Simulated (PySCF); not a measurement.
Computed with PBE-D3(BJ)/def2-TZVP // r2SCAN-D4/def2-TZVP (PySCF).

```python
import json, numpy as np
from pyscf import gto, dft
from fastk import lowrank_exchange
atoms = """
Al    -0.199023     0.007958    -0.002221
Br     2.056110    -0.082218     0.022942
H     -0.984258    -1.356648    -0.012030
H     -0.872828     1.430908    -0.008693
"""
def scf(charge, spin, dm0=None):
    mol = gto.M(atom=atoms, basis='def2-tzvp', ecp={}, charge=charge, spin=spin, verbose=4, max_memory=5040)
    mf = dft.KS(mol, xc='pbe').density_fit(auxbasis="def2-universal-jkfit")
    mf.disp = 'd3bj'
    mf.grids.level = 3
    mf.conv_tol = 1e-8
    mf.max_cycle = 60
    mf.kernel(dm0)
    if not mf.converged:
        mf = mf.newton().run(mf.mo_coeff, mf.mo_occ).undo_soscf()
    return mf
mf = scf(0, 0)
lowrank_exchange(mf)  # same exchange matrices as the stock routine, built faster for response steps
e, occ = np.ravel(mf.mo_energy), np.ravel(mf.mo_occ)
ev = 27.211386245988
occupied, empty = np.sort(e[occ > 0]) * ev, np.sort(e[occ == 0]) * ev
print("highest occupied levels (eV):", np.round(occupied[-6:], 3))
print("lowest empty levels (eV):", np.round(empty[:6], 3))
res = dict(converged=bool(mf.converged), energy=mf.e_tot, dispersion=float(mf.get_dispersion()) if mf.do_disp() else 0.0, nlc=bool(mf.do_nlc()), nao=mf.mol.nao, cycles=mf.cycles,
           occupied=occupied[-8:].tolist(), empty=empty[:8].tolist(), dipole=mf.dip_moment().tolist(), s2=float(mf.spin_square()[0]),
           mulliken=mf.mulliken_pop(verbose=3)[1].tolist(), meta_lowdin=mf.mulliken_meta(verbose=3)[1].tolist())
mf.grids = dft.gen_grid.Grids(mf.mol).set(level=1).build()  # coarser grid for the response steps
for singlet, n in ((True, 6), (False, 3)):
    td = mf.TDA(); td.singlet = singlet; td.nstates = n; td.conv_tol = 1e-4; td.kernel(); td.analyze(verbose=3)
    res["singlets" if singlet else "triplets"] = dict(e=(td.e * ev).tolist(), converged=np.ravel(td.converged).tolist(), f=td.oscillator_strength().tolist() if singlet else None)
json.dump(res, open("result.json", "w"))
```

Output (fastk is a local helper that only speeds up exchange builds; the second block of atomic charges is the meta-Löwdin one):

```
nuclear repulsion = 126.840073730028
number of shells = 37
number of NR pGTOs = 182
number of NR cGTOs = 97
basis = def2-tzvp
ecp = {}

******** <class 'pyscf.df.df_jk.DFRKS'> ********
method = DFRKS
initial guess = minao
damping factor = 0
level_shift factor = 0
DIIS = <class 'pyscf.scf.diis.CDIIS'>
diis_start_cycle = 1
diis_space = 8
diis_damp = 0
SCF conv_tol = 1e-08
SCF conv_tol_grad = None
SCF max_cycles = 60
direct_scf = False
XC library pyscf.dft.libxc version 7.1.2
    S. Lehtola, C. Steigemann, M. J. T. Oliveira, and M. A. L. Marques,  SoftwareX 7, 1–5 (2018)
XC functionals = pbe
    J. P. Perdew, K. Burke, and M. Ernzerhof,  Phys. Rev. Lett. 77, 3865 (1996)
    J. P. Perdew, K. Burke, and M. Ernzerhof,  Phys. Rev. Lett. 78, 1396 (1997)
    J. P. Perdew, K. Burke, and M. Ernzerhof,  Phys. Rev. Lett. 77, 3865 (1996)
    J. P. Perdew, K. Burke, and M. Ernzerhof,  Phys. Rev. Lett. 78, 1396 (1997)
radial grids:
    Treutler-Ahlrichs [JCP 102, 346 (1995); DOI:10.1063/1.469408] (M4) radial grids

becke partition: Becke, JCP 88, 2547 (1988); DOI:10.1063/1.454033
grids dens level: 3
symmetrized grids: False
small_rho_cutoff = 0
Initial guess from minao.
tot grids = 59224
Calc dispersion correction with DFTD3.
Parameters: xc=pbe, version=d3bj, atm=False
init E= -2816.19423362827
  HOMO = -0.298511403158649  LUMO = -0.0966901586910609  gap/eV = 5.49184
cycle= 1 E= -2817.29248551417  delta_E= -1.1  |g|= 0.387  |ddm|=  1.7
  HOMO = -0.239478619230839  LUMO = -0.0968905153208688  gap/eV = 3.88002
cycle= 2 E= -2817.2986116889  delta_E= -0.00613  |g|= 0.266  |ddm|= 0.511
  HOMO = -0.257592252305567  LUMO = -0.0859242913612679  gap/eV = 4.67132
cycle= 3 E= -2817.30873988453  delta_E= -0.0101  |g|= 0.0898  |ddm|=  0.3
  HOMO = -0.25678016248677  LUMO = -0.0912634875702665  gap/eV = 4.50394
cycle= 4 E= -2817.31105338358  delta_E= -0.00231  |g|= 0.00941  |ddm|= 0.0885
  HOMO = -0.258569944650196  LUMO = -0.0920067629083103  gap/eV = 4.53242
cycle= 5 E= -2817.3110719562  delta_E= -1.86e-05  |g|= 0.00229  |ddm|= 0.0113
  HOMO = -0.258215813568963  LUMO = -0.0918547844931812  gap/eV = 4.52691
cycle= 6 E= -2817.31107307108  delta_E= -1.11e-06  |g|= 0.000641  |ddm|= 0.0027
  HOMO = -0.258228370637006  LUMO = -0.0918449008431477  gap/eV = 4.52752
cycle= 7 E= -2817.31107316362  delta_E= -9.25e-08  |g|= 5.81e-05  |ddm|= 0.00051
  HOMO = -0.258218955601304  LUMO = -0.0918345027055594  gap/eV = 4.52755
cycle= 8 E= -2817.31107316475  delta_E= -1.13e-09  |g|= 8.5e-06  |ddm|= 8.91e-05
  HOMO = -0.258219897169353  LUMO = -0.0918372461699857  gap/eV = 4.52750
Extra cycle  E= -2817.31107316473  delta_E= 1.73e-11  |g|= 1.22e-05  |ddm|= 2.8e-05
converged SCF energy = -2817.31107316473
highest occupied levels (eV): [-19.119 -10.669  -8.347  -8.089  -7.611  -7.027]
lowest empty levels (eV): [-2.499 -0.847  0.178  1.528  2.047  2.709]
Calc dispersion correction with DFTD3.
Parameters: xc=pbe, version=d3bj, atm=False
Dipole moment(X, Y, Z, Debye): -1.07260,  0.04289, -0.01197
 ** Mulliken atomic charges  **
charge of    0Al =      0.36897
charge of    1Br =     -0.22557
charge of    2H =     -0.07170
charge of    3H =     -0.07170
 ** Mulliken atomic charges  **
charge of    0Al =      0.52394
charge of    1Br =     -0.27635
charge of    2H =     -0.12380
charge of    3H =     -0.12380
tot grids = 18632

******** <class 'pyscf.tdscf.rks.TDA'> for <class 'pyscf.df.df_jk.DFRKS'> ********
nstates = 6 singlet
deg_eia_thresh = 1.000e-03
wfnsym = None
conv_tol = 0.0001
eigh lindep = 1e-12
eigh level_shift = 0
eigh max_cycle = 100

Excitation energies (eV)
[4.59013505 5.55416831 5.69558339 5.98960872 6.45084148 6.91142632]

** Singlet excitation energies and oscillator strengths **
Excited State   1:      4.59014 eV    270.11 nm  f=0.0000
Excited State   2:      5.55417 eV    223.23 nm  f=0.0544
Excited State   3:      5.69558 eV    217.68 nm  f=0.0000
Excited State   4:      5.98961 eV    207.00 nm  f=0.0088
Excited State   5:      6.45084 eV    192.20 nm  f=0.0504
Excited State   6:      6.91143 eV    179.39 nm  f=0.0572

******** <class 'pyscf.tdscf.rks.TDA'> for <class 'pyscf.df.df_jk.DFRKS'> ********
nstates = 3 triplet
deg_eia_thresh = 1.000e-03
wfnsym = None
conv_tol = 0.0001
eigh lindep = 1e-12
eigh level_shift = 0
eigh max_cycle = 100

Excitation energies (eV)
[4.36480455 4.83774871 5.31726613]

** Triplet excitation energies and oscillator strengths **
Excited State   1:      4.36480 eV    284.05 nm  f=0.0000
Excited State   2:      4.83775 eV    256.28 nm  f=0.0000
Excited State   3:      5.31727 eV    233.17 nm  f=0.0000
```

Cost: around 13 core-seconds (rough).
